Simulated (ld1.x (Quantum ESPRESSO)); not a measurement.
# indium (In): TM pseudisation with PBE, scalar-relativistic reference atom.

ld1.x (Quantum ESPRESSO) 7.5 input, shortened:

```
&input
   title='In', zed=49., rel=1, dft='PBE', iswitch=3,
   config='[Kr] 4d10 5s1.75 5p1.25'
 /
 &inputp
   pseudotype=2, tm=.true., lloc=1,
   nlcc=.true., rcore=1.10
 /
3
5S  1  0   1.75   0.00  2.00  2.00  0.0
4D  3  2  10.00   0.00  1.80  1.80  0.0
5P  2  1   1.25   0.00  2.10  2.10  0.0
 &test
   configts(1)='4d10 5s1.75 5p1.25'
 /
```

All-electron outer shells of the reference configuration (PBE, scalar-relativistic, ld1.x):

```
shell  level (eV)  outermost node (bohr)  outermost maximum (bohr)
   4s     -120.10                   0.41                      0.77
   4p      -78.57                   0.42                      0.82
   4d      -19.05                   0.40                      0.94
   5s       -8.47                   1.02                      2.16
   5p       -2.70                   1.14                      2.85
```

Problem. Estimate the cutoffs (Ry, on a coarse ladder) from which the occupation-weighted sum of valence levels, in a spherical-Bessel basis at the reference potential, stays within 10 and 1 mRy of its value at 400 Ry.

Solution. 70 Ry and 110 Ry.

Problem. Does the potential have ghost states?

Solution. Ghost state, extra bound levels that the all-electron valence spectrum of the same l lacks: s at -13.1 eV. A true bound ghost makes a file unfit for plane-wave use.

Problem. Which valence shell sets the plane-wave cutoff?

Solution. 4d: its level needs 70 Ry to come within 1 mRy, against 25 Ry for 5s.

Its largest configuration-test error is -401 meV (4d9 5s0 5p0). 2 of 7 tests not solved or not reliable. Not counted: 4d10 5s1 5p0 (solver errors, printed error -1.2 eV); 4d9 5s2 5p1 (pseudo-atom not self-consistent, printed error -237 eV).

The calculation behind this took 3.4 s on one thread (processor not recorded).
